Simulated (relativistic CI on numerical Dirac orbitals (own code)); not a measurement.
Forbidden transitions in At45+

These numbers are calculated, not measured: Dirac-Coulomb-Breit CI, separate exchange-only KLI orbitals for each configuration, model QED (radiative potential, 1s self-energy scaled to tabulated hydrogen-like ionisation energies), unscaled Slater integrals (own radial code, finite nucleus).

CI space (outside the closed core [Ar] 3d10): 4s²4p⁶4d⁴, 4s²4p⁶4d³4f, 4s²4p⁵4d⁵, 4s4p⁶4d⁵, 4s²4p⁵4d⁴4f, 4s4p⁶4d⁴4f, 4s²4p⁶4d³5s, 4s²4p⁶4d²4f5s, 4s²4p⁶4d³5p, 4s²4p⁶4d³5d, 4s²4p⁵4d⁴5s, 4p⁶4d⁵4f, 4s²4p⁶4d³5f, 4s4p⁶4d³4f5s, 4s²4p⁶4d²5s5p, 4s²4p⁶4d³6s, 4s²4p⁶4d³6p, 4p⁶4d⁵5p, 4p⁶4d⁶, 4p⁵4d⁷, 4p⁵4d⁶4f, 4s²4p⁶4d²5s², 4s²4p⁶4d4f5s², 4s²4p⁵4d²4f5s², 4s4p⁶4d²4f5s². Double excitations out of closed p, d and f shells are left out; levels of such configurations are missing from the list, as are those of other unlisted configurations, and high levels can miss mixing partners. These lack a partner that the ground configuration has and come out too high: 4s²4p⁵4d⁴5s.

| λ vac (Å) | Lower | Upper | Type | A (s⁻¹) | gf | Branching (%) |
| --- | --- | --- | --- | --- | --- | --- |
| 234.71 | 4s²4p⁶4d⁴ ³H5 [10] | 4s²4p⁶4d⁴ ¹G4 [30] | M1 | 2.34e+05 | 1.74e-05 | 34.2 |
| 254.43 | 4s²4p⁶4d⁴ ³F3 [13] | 4s²4p⁶4d⁴ ¹G4 [30] | M1 | 1.86e+05 | 1.62e-05 | 27.1 |
| 261.61 | 4s²4p⁶4d⁴ ³F3 [5] | 4s²4p⁶4d⁴ ³F4 [17] | M1 | 1.62e+05 | 1.50e-05 | 94.7 |
| 263.85 | 4s²4p⁶4d⁴ ⁵D2 [4] | 4s²4p⁶4d⁴ ³F2 [16] | M1 | 1.60e+05 | 8.33e-06 | 25.6 |
| 270.37 | 4s²4p⁶4d⁴ ⁵D3 [9] | 4s²4p⁶4d⁴ ³F2 [25] | M1 | 2.42e+05 | 1.32e-05 | 25.9 |
| 272.64 | 4s²4p⁶4d⁴ ³F3 [5] | 4s²4p⁶4d⁴ ³F2 [16] | M1 | 4.55e+05 | 2.54e-05 | 73.1 |
| 287.09 | 4s²4p⁶4d⁴ ⁵D0 [6] | 4s²4p⁶4d⁴ ³D1 [22] | M1 | 5.27e+05 | 1.95e-05 | 36.3 |
| 288.07 | 4s²4p⁶4d⁴ ⁵D2 [7] | 4s²4p⁶4d⁴ ³D1 [22] | M1 | 5.82e+05 | 2.17e-05 | 40.0 |
| 294.59 | 4s²4p⁶4d⁴ ³H4 [8] | 4s²4p⁶4d⁴ ³G5 [23] | M1 | 9.64e+04 | 1.38e-05 | 16.7 |
| 306.14 | 4s²4p⁶4d⁴ ³F3 [13] | 4s²4p⁶4d⁴ ³D3 [26] | M1 | 2.65e+05 | 2.61e-05 | 38.2 |
| 307.71 | 4s²4p⁶4d⁴ ⁵D2 [7] | 4s²4p⁶4d⁴ ³F3 [21] | M1 | 6.61e+05 | 6.57e-05 | 56.9 |
| 308.93 | 4s²4p⁶4d⁴ ³F4 [3] | 4s²4p⁶4d⁴ ³F3 [13] | M1 | 2.47e+05 | 2.48e-05 | 76.7 |
| 312.59 | 4s²4p⁶4d⁴ ³F3 [13] | 4s²4p⁶4d⁴ ³F2 [25] | M1 | 2.86e+05 | 2.10e-05 | 30.7 |
| 312.82 | 4s²4p⁶4d⁴ ³H5 [10] | 4s²4p⁶4d⁴ ³H6 [24] | M1 | 2.63e+05 | 5.01e-05 | 54.1 |
| 315.78 | 4s²4p⁶4d⁴ ³H5 [10] | 4s²4p⁶4d⁴ ³G5 [23] | M1 | 1.57e+05 | 2.59e-05 | 27.3 |
| 323.80 | 4s²4p⁶4d⁴ ³H4 [8] | 4s²4p⁶4d⁴ ⁵D4 [20] | M1 | 7.29e+05 | 1.03e-04 | 70.1 |
| 324.28 | 4s²4p⁶4d⁴ ⁵D3 [9] | 4s²4p⁶4d⁴ ³F3 [21] | M1 | 4.05e+05 | 4.47e-05 | 34.9 |
| 324.97 | 4s²4p⁶4d⁴ ⁵D1 [2] | 4s²4p⁶4d⁴ ⁵D2 [7] | M1 | 6.83e+05 | 5.40e-05 | 82.3 |
| 326.23 | 4s²4p⁶4d⁴ ⁵D1 [2] | 4s²4p⁶4d⁴ ⁵D0 [6] | M1 | 1.17e+06 | 1.86e-05 | 100.0 |
| 326.52 | 4s²4p⁶4d⁴ ¹I6 [11] | 4s²4p⁶4d⁴ ³H6 [24] | M1 | 2.23e+05 | 4.63e-05 | 45.8 |
| 327.54 | 4s²4p⁶4d⁴ ³F4 [17] | 4s²4p⁶4d⁴ ³F3 [28] | M1 | 2.75e+05 | 3.10e-05 | 46.3 |
| 329.43 | 4s²4p⁶4d⁴ ³F3 [5] | 4s²4p⁶4d⁴ ³G4 [14] | M1 | 9.43e+04 | 1.38e-05 | 96.1 |
| 330.03 | 4s²4p⁶4d⁴ ⁵D3 [9] | 4s²4p⁶4d⁴ ⁵D4 [20] | M1 | 2.45e+05 | 3.60e-05 | 23.6 |
| 333.48 | 4s²4p⁶4d⁴ ⁵D2 [4] | 4s²4p⁶4d⁴ ³D1 [12] | M1 | 4.68e+05 | 2.34e-05 | 98.8 |
| 344.02 | 4s²4p⁶4d⁴ ³F4 [3] | 4s²4p⁶4d⁴ ³H5 [10] | M1 | 2.40e+05 | 4.69e-05 | 99.9 |
| 357.27 | 4s²4p⁶4d⁴ ³G4 [14] | 4s²4p⁶4d⁴ ³G5 [23] | M1 | 2.09e+05 | 4.40e-05 | 36.3 |
| 372.73 | 4s²4p⁶4d⁴ ³P0 [1] | 4s²4p⁶4d⁴ ⁵D1 [2] | M1 | 4.74e+05 | 2.96e-05 | 100.0 |
| 373.26 | 4s²4p⁶4d⁴ ³F4 [3] | 4s²4p⁶4d⁴ ³H4 [8] | M1 | 4.33e+05 | 8.13e-05 | 89.5 |
| 381.62 | 4s²4p⁶4d⁴ ⁵D2 [4] | 4s²4p⁶4d⁴ ⁵D3 [9] | M1 | 1.97e+05 | 3.01e-05 | 41.2 |
| 400.27 | 4s²4p⁶4d⁴ ³F3 [5] | 4s²4p⁶4d⁴ ⁵D3 [9] | M1 | 2.79e+05 | 4.69e-05 | 58.4 |

Terms are leading LS components. Brackets give the number of a level in order of energy, since labels repeat. The list gives strong lines, with weight on those to low levels, among the lowest 400 of 8791 levels, so that lines to higher ones, which can be the strongest, are missing. Levels whose partners in the same complex of configurations lie outside the list can be far off, and so can their lines. Rates are taken at the computed energies, electric ones in the length gauge.

At this charge energies of transitions that change n are usually good to better than 1 %, and those within a shell (Δn = 0) to a few per cent.

LS names give the leading component of a level, which can be under half, so a name can repeat, a term be missing and a line seem to break the LS rules.

The run behind this took 11 s (wall time) on one thread of Arm Neoverse V2. The host was shared with other jobs.
